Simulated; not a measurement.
Ligand exchange: BH2(NH2) + In(CH3)2(OH) → BH2(OH) + In(CH3)2(NH2)

Gas-phase species: BH2(NH2), singlet; In(CH3)2(OH), singlet; BH2(OH), singlet; In(CH3)2(NH2), singlet. The partners trade NH2 for OH: B–NH2 and In–OH bonds give way to B–OH and In–NH2.

Shapes, held fixed at every level: PBE0-D4/def2-TZVP. Programs: an electronic-structure code. Electronic energies: no zero-point or thermal term.

(1) Estimate ΔE of this reaction.

Results:

(1) The highest level, CCSD(T)/def2-TZVPP, gives ΔE = +26.5 kJ/mol; the levels span +22.7 to +34.4. The column of differences is taken from that level and isn't an error. No measured value is set beside it here. For atoms past krypton def2 sets carry core potentials with scalar relativity. Outer-core shells of In are correlated, in sets that cover them unevenly.

| level | kind | ΔE (kJ/mol) | less CCSD(T)/def2-TZVPP |
| --- | --- | --- | --- |
| HF/def2-TZVPP | Hartree–Fock | +23.1 | -3.4 |
| r2SCAN-D4/def2-TZVPP | meta-GGA | +34.4 | +7.9 |
| BHLYP-D4/def2-TZVPP | global hybrid | +28.1 | +1.6 |
| wB97X-V/def2-TZVPP | range-separated hybrid | +29.5 | +3.0 |
| B2PLYP/def2-TZVPP | double hybrid | +31.5 | +5.0 |
| MP2/def2-SVP | perturbation theory | +23.8 | -2.7 |
| CCSD(T)/def2-SVP | coupled cluster or CI | +22.7 | -3.8 |
| CCSD(T)/def2-TZVPP | coupled cluster or CI | +26.5 | 0.0 |

Cost: 27 timed runs behind this (inputs of 5 to 12 atoms) took 0.3 s to 3.7 min of wall time each (median 2.8 s), on 2 to 4 threads of Arm Neoverse V2 (where recorded). Among them: BHLYP-D4/def2-TZVPP single point (4 runs), 0.6 to 2.9 s each; CCSD(T)/def2-TZVPP single point (4 runs), 2.1 s to 3.7 min each. This isn't a like-for-like benchmark. Some hosts were shared, and the program was a development build.
